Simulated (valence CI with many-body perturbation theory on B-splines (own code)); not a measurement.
**Po⁺: electric-dipole lines**

Computed by configuration interaction combined with many-body perturbation theory (CI+MBPT): five valence electrons over a frozen Dirac-Fock core [Xe] 4f14 5d10, radial functions for each j: 11 s, 11 p, 10 d, 8 f, 5 g, 2 h, with the one-electron correlation potential Σ1, the two-electron term Σ2, the three-electron term Σ3, Breit, model QED; selected CI, second order for the rest, scaled by the run's own slope (own B-spline code, finite nucleus).

Mean errors against measured p-block spectra of neutral and singly charged atoms are about 60 cm⁻¹ for light ones, 150 cm⁻¹ for heavy ones and 200 to 350 for 6p and 7p shells, the worst levels three or four times that. Among the levels kept, up to 2300 cm⁻¹ of a level comes from second order outside the variational space, and about a tenth of that is noise between levels of different J, which matters for small intervals.

Lines 251 to 300 of 552 in falling wavelength, among levels below 119929 cm⁻¹, chosen from the strongest by gf and those to the six lowest levels. Wavelengths and rates use the calculated energies, so an error of 300 cm⁻¹ moves a line at 6147 Å by 1.8 % and its rate by three times that or more. Electric multipoles are in the length gauge, E1 and E2 with the static RPA response of the core. Weak lines are less certain than strong ones. Lines between different terms over intervals too small for the method are left out, as are lines whose strength nearly cancels. Where a level lies close to another of its J and parity, the split of strength between their lines is uncertain. The highest levels of a list are the least certain.

Levels are named by their leading jj configuration (3d3/2^4 stands for four electrons in 3d with j = 3/2), which in mixed levels can hold well under half, so a name can repeat and another be missing. Letters in brackets count levels of one name in rising energy.

| λ vac (Å) | Upper | Lower | A (s⁻¹) | S (a.u.) with core polarisation | S without |
| --- | --- | --- | --- | --- | --- |
| 6147 | (6s^2 6p1/2 6p3/2 7p3/2) J=1/2 [a] | (6s^2 6p1/2 6p3/2 7s) J=3/2 [b] | 1.39e+07 | 3.19e+00 | 3.21e+00 |
| 6135 | (6s^2 6p1/2 6p3/2 7p3/2) J=5/2 [a] | (6s^2 6p1/2 6p3/2 7s) J=5/2 | 1.12e+06 | 7.66e-01 | 7.81e-01 |
| 6134 | (6s^2 6p1/2 6p3/2 8s) J=3/2 [b] | (6s^2 6p1/2^2 8p3/2) J=3/2 | 1.59e+06 | 7.23e-01 | 7.18e-01 |
| 6114 | (6s^2 6p1/2^2 6g7/2) J=7/2 | (6s^2 6p1/2 6p3/2 7p3/2) J=5/2 [a] | 5.19e+06 | 4.68e+00 | 4.71e+00 |
| 6081 | (6s^2 6p1/2^2 6g9/2) J=9/2 | (5f7/2 6s^2 6p1/2^2) J=7/2 | 2.19e+07 | 2.43e+01 | 2.45e+01 |
| 6074 | (6s^2 6p1/2^2 6g7/2) J=7/2 | (5f7/2 6s^2 6p1/2^2) J=7/2 | 7.91e+05 | 7.00e-01 | 7.05e-01 |
| 6056 | (6s^2 6p3/2^2 6d3/2) J=3/2 | (6s^2 6p1/2 6p3/2 7p1/2) J=3/2 [a] | 1.48e+06 | 6.51e-01 | 6.57e-01 |
| 5996 | (6s^2 6p3/2^2 6d5/2) J=7/2 | (6s^2 6p1/2 6p3/2 7p3/2) J=5/2 [a] | 2.33e+06 | 1.98e+00 | 2.00e+00 |
| 5970 | (6s^2 6p1/2^2 8s) J=1/2 [a] | (6s^2 6p1/2^2 7p1/2) J=1/2 | 2.32e+07 | 4.88e+00 | 4.86e+00 |
| 5958 | (6s^2 6p1/2^2 9p3/2) J=3/2 | (6s^2 6p1/2^2 8s) J=1/2 [b] | 9.57e+05 | 4.00e-01 | 4.10e-01 |
| 5943 | (6s^2 6p1/2 6p3/2 7p3/2) J=3/2 [a] | (6s^2 6p1/2 6p3/2 7s) J=5/2 | 7.62e+06 | 3.16e+00 | 3.21e+00 |
| 5902 | (6s^2 6p1/2 6p3/2 7p3/2) J=5/2 [b] | (6s^2 6p1/2 6p3/2 6d3/2) J=3/2 [a] | 2.52e+06 | 1.53e+00 | 1.56e+00 |
| 5887 | (6s^2 6p1/2^2 8p3/2) J=3/2 | (6s^2 6p1/2 6p3/2 7s) J=3/2 [b] | 4.87e+06 | 1.96e+00 | 1.99e+00 |
| 5876 | (6s^2 6p1/2^2 6g7/2) J=7/2 | (5f5/2 6s^2 6p1/2^2) J=5/2 | 1.22e+07 | 9.78e+00 | 9.85e+00 |
| 5876 | (6s^2 6p1/2 6p3/2 8s) J=3/2 [b] | (6s^2 6p1/2 6p3/2 7p3/2) J=1/2 [a] | 2.51e+07 | 1.01e+01 | 1.01e+01 |
| 5875 | (6s^2 6p1/2^2 7f5/2) J=5/2 | (6s^2 6p1/2^2 7d3/2) J=3/2 | 1.62e+07 | 9.70e+00 | 9.81e+00 |
| 5869 | (6s^2 6p1/2^2 11s) J=1/2 | (6s^2 6p1/2^2 8p3/2) J=3/2 | 3.52e+06 | 7.02e-01 | 6.99e-01 |
| 5865 | (6s^2 6p1/2 6p3/2 8s) J=3/2 [a] | (6s^2 6p1/2 6p3/2 7p1/2) J=3/2 [a] | 2.02e+07 | 8.05e+00 | 7.99e+00 |
| 5844 | (6s^2 6p1/2 6p3/2 7p1/2) J=5/2 | (6s^2 6p1/2 6p3/2 7s) J=5/2 | 3.76e+07 | 2.22e+01 | 2.26e+01 |
| 5826 | (6s^2 6p1/2 6p3/2 8s) J=3/2 [b] | (6s^2 6p1/2 6p3/2 7p1/2) J=5/2 | 9.46e+06 | 3.69e+00 | 3.66e+00 |
| 5820 | (6s^2 6p1/2 6p3/2 8s) J=5/2 | (6s^2 6p1/2 6p3/2 7p1/2) J=5/2 | 1.65e+07 | 9.65e+00 | 9.58e+00 |
| 5794 | (6s^2 6p1/2^2 7d3/2) J=3/2 | (6s^2 6p1/2^2 7p3/2) J=3/2 | 1.63e+07 | 6.26e+00 | 6.32e+00 |
| 5768 | (6s^2 6p3/2^2 6d5/2) J=7/2 | (5f5/2 6s^2 6p1/2^2) J=5/2 | 6.38e+05 | 4.83e-01 | 4.90e-01 |
| 5755 | (6s^2 6p1/2 6p3/2 7p1/2) J=3/2 [a] | (6s^2 6p1/2 6p3/2 7s) J=3/2 [a] | 4.55e+07 | 1.71e+01 | 1.75e+01 |
| 5734 | (6s^2 6p1/2 6p3/2 7p3/2) J=7/2 | (6s 6p1/2^2 6p3/2^2) J=5/2 | 1.99e+06 | 1.48e+00 | 1.49e+00 |
| 5731 | (6s^2 6p1/2 6p3/2 8s) J=3/2 [b] | (6s^2 6p1/2 6p3/2 7p3/2) J=3/2 [a] | 3.94e+06 | 1.47e+00 | 1.46e+00 |
| 5725 | (6s^2 6p1/2 6p3/2 8s) J=5/2 | (6s^2 6p1/2 6p3/2 7p3/2) J=3/2 [a] | 1.67e+07 | 9.26e+00 | 9.26e+00 |
| 5717 | (6s^2 6p1/2 6p3/2 8s) J=1/2 | (6s^2 6p1/2 6p3/2 7p1/2) J=3/2 [a] | 2.81e+07 | 5.19e+00 | 5.14e+00 |
| 5672 | (6s^2 6p3/2^2 6d3/2) J=3/2 | (6s^2 6p1/2 6p3/2 7p1/2) J=1/2 | 1.72e+06 | 6.20e-01 | 6.22e-01 |
| 5612 | (6s^2 6p1/2 6p3/2 6d3/2) J=3/2 [b] | (6s^2 6p1/2^2 7p1/2) J=1/2 | 3.65e+06 | 1.27e+00 | 1.29e+00 |
| 5565 | (6s^2 6p1/2 6p3/2 7d5/2) J=7/2 | (6s^2 6p1/2 6p3/2 7p1/2) J=5/2 | 1.67e+06 | 1.13e+00 | 1.14e+00 |
| 5563 | (6s^2 6p1/2^2 8p3/2) J=3/2 | (6s^2 6p1/2 6p3/2 7s) J=5/2 | 6.11e+06 | 2.08e+00 | 2.14e+00 |
| 5552 | (6s^2 6p1/2 6p3/2 7p3/2) J=3/2 [b] | (6s 6p1/2^2 6p3/2^2) J=5/2 | 3.62e+06 | 1.22e+00 | 1.22e+00 |
| 5545 | (6s^2 6p1/2^2 8s) J=1/2 [b] | (6s^2 6p1/2^2 7p1/2) J=1/2 | 1.86e+07 | 3.13e+00 | 3.09e+00 |
| 5536 | (6s^2 6p1/2^2 9p3/2) J=3/2 | (6s^2 6p1/2^2 8s) J=1/2 [a] | 3.55e+06 | 1.19e+00 | 1.21e+00 |
| 5525 | (6s^2 6p1/2 6p3/2 8s) J=5/2 | (5f7/2 6s^2 6p1/2^2) J=7/2 | 2.04e+06 | 1.02e+00 | 1.02e+00 |
| 5524 | (6s^2 6p1/2^2 7f7/2) J=7/2 | (6s^2 6p1/2 6p3/2 6d3/2) J=5/2 [b] | 1.13e+07 | 7.51e+00 | 7.59e+00 |
| 5504 | (6s^2 6p1/2 6p3/2 8s) J=3/2 [a] | (6s^2 6p1/2 6p3/2 7p1/2) J=1/2 | 1.92e+07 | 6.31e+00 | 6.27e+00 |
| 5437 | (6s^2 6p1/2 6p3/2 7p1/2) J=3/2 [b] | (6s^2 6p1/2 6p3/2 7s) J=3/2 [b] | 4.71e+06 | 1.49e+00 | 1.53e+00 |
| 5424 | (6s^2 6p1/2 6p3/2 7p3/2) J=1/2 [b] | (6s^2 6p1/2 6p3/2 6d3/2) J=3/2 [a] | 3.72e+06 | 5.86e-01 | 5.98e-01 |
| 5385 | (6s^2 6p1/2^2 11s) J=1/2 | (6s^2 6p1/2^2 8p1/2) J=1/2 | 2.87e+06 | 4.43e-01 | 4.40e-01 |
| 5374 | (6s^2 6p1/2 6p3/2 8s) J=1/2 | (6s^2 6p1/2 6p3/2 7p1/2) J=1/2 | 1.64e+07 | 2.52e+00 | 2.51e+00 |
| 5366 | (6s^2 6p1/2 6p3/2 8s) J=3/2 [b] | (5f5/2 6s^2 6p1/2^2) J=5/2 | 4.76e+06 | 1.45e+00 | 1.44e+00 |
| 5361 | (6s^2 6p1/2 6p3/2 8s) J=5/2 | (5f5/2 6s^2 6p1/2^2) J=5/2 | 1.06e+07 | 4.81e+00 | 4.79e+00 |
| 5325 | (6s^2 6p1/2 6p3/2 7d5/2) J=7/2 | (6s^2 6p1/2 6p3/2 7p3/2) J=5/2 [a] | 7.05e+07 | 4.20e+01 | 4.23e+01 |
| 5255 | (6s^2 6p1/2 6p3/2 7p3/2) J=5/2 [b] | (6s 6p1/2^2 6p3/2^2) J=5/2 | 1.29e+06 | 5.53e-01 | 5.48e-01 |
| 5218 | (6s^2 6p1/2^2 10s) J=1/2 | (6s^2 6p1/2 6p3/2 7p1/2) J=1/2 | 2.62e+06 | 3.68e-01 | 3.67e-01 |
| 5159 | (6s^2 6p1/2 6p3/2 7p1/2) J=3/2 [b] | (6s^2 6p1/2 6p3/2 7s) J=5/2 | 5.19e+07 | 1.41e+01 | 1.44e+01 |
| 5144 | (6s^2 6p1/2 6p3/2 7d5/2) J=7/2 | (5f5/2 6s^2 6p1/2^2) J=5/2 | 2.45e+07 | 1.32e+01 | 1.33e+01 |
| 5121 | (6s^2 6p1/2^2 9d5/2) J=5/2 | (6s^2 6p1/2 6p3/2 7p1/2) J=3/2 [a] | 4.30e+06 | 1.71e+00 | 1.72e+00 |

Time and hardware: the calculation behind this needed 8.1 min on one thread of Intel Xeon at 2.3 GHz. The host was shared, so the time is rough.
